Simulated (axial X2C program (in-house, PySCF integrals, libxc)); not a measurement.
# What spin–orbit coupling does to NaAc

Computed with an axial X2C code built on PySCF integrals. Spin-free means the one-electron spin-free X2C Hamiltonian; two-component (2c) means X2C with spin–orbit coupling and atomic mean-field two-electron Coulomb and Gaunt terms, so the difference of the two also holds small scalar two-electron terms. Basis: Ac dyall-cv3z [15s17p12d7f3g], Na dyall-cv3z [9s8p5d2f] (cores contracted in-house); Gaussian nuclei, density fitting, unrestricted open shells. Masses: Ac 227.028 u, Na 22.990 u.

Spin-free state: M_S = 0, Λ = 0 (closed shell); fragments Ac + Na.

| level | Re (Å) | ωe (cm⁻¹) | De (eV) | μ (D) |
| --- | --- | --- | --- | --- |
| PBE0 | 3.770 | 126.7 | 0.402 | -0.49 |
| BP86 | 3.796 | 116.9 | 0.480 | -0.54 |
| TPSSh | 3.819 | 120.8 | 0.487 | -0.12 |

Dipoles are positive if Na is the positive end.

Two-component determinant lowest at the distance of the search:

Ω = 1 (⟨Sz⟩ = -0.94, ⟨Lz⟩ = 1.94 at PBE0); fragments Ac + Na.

| level | Re (Å) | ωe (cm⁻¹) | De (eV) | μ (D) |
| --- | --- | --- | --- | --- |
| PBE0 | 3.827 | 102.1 | 0.392 | 0.59 |
| BP86 | 3.809 | 102.2 | 0.408 | 0.91 |
| TPSSh | 3.833 | 105.2 | 0.483 | 0.71 |

Question: From the two tables, how do the constants change at the PBE0 level (2c against spin-free)?

Answer: At the PBE0 level Re rises by 0.057 Å and ωe falls by 24.6 cm⁻¹; De changes by -0.010 eV. The two determinants differ in configuration, so these shifts compare two states and are not the spin–orbit effect on one state.

Occupations by symmetry block were frozen at the best pattern of an incomplete PBE0 search. The closed shell is kept restricted, so the energy runs too high when the bond is stretched far. Dissociation energies refer to the lowest single-determinant-based atoms at the same level and basis. Density functionals use the spin component along the axis (collinear). PBE0 can misorder states that lie within some tenths of an eV, so this need not be the ground state of the molecule. The nearest other spin-free determinant of the search, M_S = 1, Λ = 2, lies 0.07 eV up at the distance of the search. Without a current term, density functionals place determinants with orbital angular momentum somewhat too high. With several unpaired electrons one determinant need not be a pure state. A state of lower Ω lies just above, and one determinant can place such states too high, so the state shown need not be the lowest. The search has Ω = 0 only 0.04 eV up.

Timing: 6 timed runs behind this (inputs of 2 atoms) needed 6.8 to 42 s of wall time each (median 16 s), on 2 threads of Arm Neoverse V2. The hosts were shared, so the times are rough.
